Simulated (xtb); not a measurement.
xtb input (GFN1-xTB):

```bash
xtb mol.xyz --gfn 1 --sp --chrg 0 --uhf 1
```
mol.xyz:
```
17

C      2.81044064    -0.04028169    -0.58846443
C      1.38271551    -0.21401153    -0.19913086
C      0.61583252     0.77702727     0.38009581
C     -0.71027985     0.68571787     0.77044993
C     -1.58030579    -0.51812245     0.60813710
C     -2.41089395    -0.47552178    -0.68545795
H      3.45878877    -0.75273607    -0.06588263
H      2.96013795    -0.22028863    -1.65896877
H      3.16733743     0.96604494    -0.36346811
H      0.93900328    -1.18510626    -0.38983785
H      1.10432379     1.73480016     0.54447088
H     -1.17707403     1.57447206     1.18025777
H     -2.26118989    -0.58977626     1.46151954
H     -0.97790509    -1.42931804     0.61664843
H     -3.04837966     0.41028917    -0.71095505
H     -1.75871954    -0.44094769    -1.55944916
H     -3.05137756    -1.35627961    -0.76811278
```

Output:

```
           -------------------------------------------------
          |                Calculation Setup                |
           -------------------------------------------------

           -------------------------------------------------
          |                 G F N 1 - x T B                 |
           -------------------------------------------------

        Reference                      10.1021/acs.jctc.7b00118
      * Hamiltonian:
        H0-scaling (s, p, d)           1.850000    2.250000    2.000000
        zeta-weighting                 0.000000
      * Dispersion:
        s8                             2.400000
        a1                             0.630000
        a2                             5.000000
        s9                             0.000000
      * Repulsion:
        kExp                           1.500000
        rExp                           1.000000
      * Coulomb:
        alpha                          2.000000
        third order                    atomic
        anisotropic                    false
      * Halogen bond correction:
        rad-scale                      1.300000
        damping                        0.440000

          ...................................................
          :                      SETUP                      :
          :.................................................:
          :  # basis functions                  46          :
          :  # atomic orbitals                  46          :
          :  # shells                           34          :
          :  # electrons                        35          :
          :  # halogen bonds                     0          :
          :  max. iterations                   250          :
          :  Hamiltonian                  GFN1-xTB          :
          :  restarted?                      false          :
          :  GBSA solvation                  false          :
          :  PC potential                    false          :
          :  electronic temp.          300.0000000     K    :
          :  accuracy                    1.0000000          :
          :  -> integral cutoff          0.2500000E+02      :
          :  -> integral neglect         0.1000000E-07      :
          :  -> SCF convergence          0.1000000E-05 Eh   :
          :  -> wf. convergence          0.2000000E-04 e    :
          :  Broyden damping             0.4000000          :
          :  net charge                          0          :
          :  unpaired electrons                  1          :
          ...................................................

 iter      E             dE          RMSdq      gap      omega  full diag
   1    -18.8103983 -0.188104E+02  0.827E+00    3.85       0.0  T
   2    -18.8339684 -0.235701E-01  0.501E+00    3.84       1.0  T
   3    -18.8347486 -0.780193E-03  0.470E-01    3.85       1.0  T
   4    -18.8360333 -0.128470E-02  0.423E-02    3.84       1.0  T
   5    -18.8360625 -0.291646E-04  0.176E-02    3.85       1.4  T
   6    -18.8360678 -0.538783E-05  0.250E-03    3.85       9.7  T
   7    -18.8360679 -0.399307E-07  0.660E-04    3.85      36.7  T
   8    -18.8360679 -0.232009E-08  0.118E-04    3.85     206.3  T
   9    -18.8360679 -0.535678E-10  0.299E-05    3.85     810.4  T

   *** convergence criteria satisfied after 9 iterations ***

         #    Occupation            Energy/Eh            Energy/eV
      -------------------------------------------------------------
         1        2.0000           -0.6521665             -17.7464
       ...           ...                  ...                  ...
        12        2.0000           -0.5030856             -13.6897
        13        2.0000           -0.4925509             -13.4030
        14        2.0000           -0.4905238             -13.3478
        15        2.0000           -0.4705058             -12.8031
        16        2.0000           -0.4615746             -12.5601
        17        2.0000           -0.4483990             -12.2016
        18        1.0000           -0.3413017              -9.2873 (HOMO)
        19                         -0.1999836              -5.4418 (LUMO)
        20                         -0.1314570              -3.5771
        21                         -0.1223415              -3.3291
        22                         -0.1151349              -3.1330
        23                         -0.0987123              -2.6861
       ...                                ...                  ...
        46                          0.5495530              14.9541
      -------------------------------------------------------------
                  HL-Gap            0.1413182 Eh            3.8455 eV
             Fermi-level           -0.3327465 Eh           -9.0545 eV

 SCC (total)                   0 d,  0 h,  0 min,  0.013 sec
 SCC setup                      ...        0 min,  0.000 sec (  0.775%)
 Dispersion                     ...        0 min,  0.000 sec (  0.550%)
 classical contributions        ...        0 min,  0.000 sec (  0.226%)
 integral evaluation            ...        0 min,  0.003 sec ( 24.443%)
 iterations                     ...        0 min,  0.003 sec ( 22.304%)
 molecular gradient             ...        0 min,  0.006 sec ( 50.424%)
 printout                       ...        0 min,  0.000 sec (  1.169%)

         :::::::::::::::::::::::::::::::::::::::::::::::::::::
         ::                     SUMMARY                     ::
         :::::::::::::::::::::::::::::::::::::::::::::::::::::
         :: total energy             -18.550258419643 Eh    ::
         :: gradient norm              0.010987563595 Eh/a0 ::
         :: HOMO-LUMO gap              3.845463187026 eV    ::
         ::.................................................::
         :: SCC energy               -18.836067889889 Eh    ::
         :: -> electrostatic           0.000526860599 Eh    ::
         :: repulsion energy           0.291715643650 Eh    ::
         :: dispersion energy         -0.005906173404 Eh    ::
         :: halogen bond corr.         0.000000000000 Eh    ::
         :: add. restraining           0.000000000000 Eh    ::
         :: total charge               0.000000000000 e     ::
         :::::::::::::::::::::::::::::::::::::::::::::::::::::

           -------------------------------------------------
          |                Property Printout                |
           -------------------------------------------------

    * Orbital Energies and Occupations

         #    Occupation            Energy/Eh            Energy/eV
      -------------------------------------------------------------
         1        2.0000           -0.6521665             -17.7464
       ...           ...                  ...                  ...
         6        2.0000           -0.5774623             -15.7135
         7        2.0000           -0.5598392             -15.2340
         8        2.0000           -0.5430922             -14.7783
         9        2.0000           -0.5287261             -14.3874
        10        2.0000           -0.5275392             -14.3551
        11        2.0000           -0.5186846             -14.1141
        12        2.0000           -0.5030856             -13.6897
        13        2.0000           -0.4925509             -13.4030
        14        2.0000           -0.4905238             -13.3478
        15        2.0000           -0.4705058             -12.8031
        16        2.0000           -0.4615746             -12.5601
        17        2.0000           -0.4483990             -12.2016
        18        1.0000           -0.3413017              -9.2873 (HOMO)
        19                         -0.1999836              -5.4418 (LUMO)
        20                         -0.1314570              -3.5771
        21                         -0.1223415              -3.3291
        22                         -0.1151349              -3.1330
        23                         -0.0987123              -2.6861
        24                         -0.0845483              -2.3007
        25                         -0.0804053              -2.1879
        26                         -0.0632885              -1.7222
        27                         -0.0560439              -1.5250
        28                         -0.0507614              -1.3813
        29                         -0.0414480              -1.1279
       ...                                ...                  ...
        46                          0.5495530              14.9541
      -------------------------------------------------------------
                  HL-Gap            0.1413182 Eh            3.8455 eV
             Fermi-level           -0.3327465 Eh           -9.0545 eV

  Mulliken/CM5 charges         n(s)   n(p)   n(d)
     1C    -0.07540 -0.22116   1.004  3.072  0.000
     2C    -0.04415 -0.10801   1.070  2.975  0.000
     3C    -0.03711 -0.09521   1.054  2.983  0.000
     4C    -0.05092 -0.11291   1.073  2.977  0.000
     5C    -0.03303 -0.14136   1.022  3.011  0.000
     6C    -0.07829 -0.22842   1.009  3.070  0.000
     7H     0.03760  0.08839   0.962  0.000  0.000
     8H     0.03731  0.08812   0.963  0.000  0.000
     9H     0.03118  0.08333   0.969  0.000  0.000
    10H     0.02493  0.08166   0.975  0.000  0.000
    11H     0.02332  0.08011   0.977  0.000  0.000
    12H     0.02502  0.08079   0.975  0.000  0.000
    13H     0.02718  0.08182   0.973  0.000  0.000
    14H     0.02716  0.08322   0.973  0.000  0.000
    15H     0.02790  0.07948   0.972  0.000  0.000
    16H     0.02882  0.08079   0.971  0.000  0.000
    17H     0.02849  0.07937   0.972  0.000  0.000

Wiberg/Mayer (AO) data.
largest (>0.10) Wiberg bond orders for each atom

 ---------------------------------------------------------------------------
     #   Z sym  total        # sym  WBO       # sym  WBO       # sym  WBO
 ---------------------------------------------------------------------------
     1   6 C    3.997 --     2 C    1.056     9 H    0.985     8 H    0.964
                             7 H    0.964
     2   6 C    3.793 --     3 C    1.490     1 C    1.056    10 H    0.972
                             4 C    0.208
     3   6 C    3.996 --     2 C    1.490     4 C    1.473    11 H    0.968
     4   6 C    3.781 --     3 C    1.473     5 C    1.043    12 H    0.977
                             2 C    0.208
     5   6 C    3.998 --     4 C    1.043     6 C    0.984    14 H    0.972
                            13 H    0.971
     6   6 C    3.995 --    16 H    0.988    15 H    0.988    17 H    0.987
                             5 C    0.984
     7   1 H    1.007 --     1 C    0.964
     8   1 H    1.007 --     1 C    0.964
     9   1 H    1.004 --     1 C    0.985
    10   1 H    1.003 --     2 C    0.972
    11   1 H    1.004 --     3 C    0.968
    12   1 H    1.004 --     4 C    0.977
    13   1 H    1.010 --     5 C    0.971
    14   1 H    1.008 --     5 C    0.972
    15   1 H    1.007 --     6 C    0.988
    16   1 H    1.007 --     6 C    0.988
    17   1 H    1.005 --     6 C    0.987
 ---------------------------------------------------------------------------

Topologies differ in total number of bonds
Writing topology from bond orders to xtbtopo.mol

 dipole moment from electron density (au)
     X       Y       Z
   0.0679  -0.0996  -0.0899  total (Debye):    0.382

           -------------------------------------------------
          | TOTAL ENERGY              -18.550258419643 Eh   |
          | GRADIENT NORM               0.010987563595 Eh/α |
          | HOMO-LUMO GAP               3.845463187026 eV   |
           -------------------------------------------------

------------------------------------------------------------------------
------------------------------------------------------------------------
 total:
Note: The following floating-point exceptions are signalling: IEEE_DENORMAL
normal termination of xtb
 SCF:
```
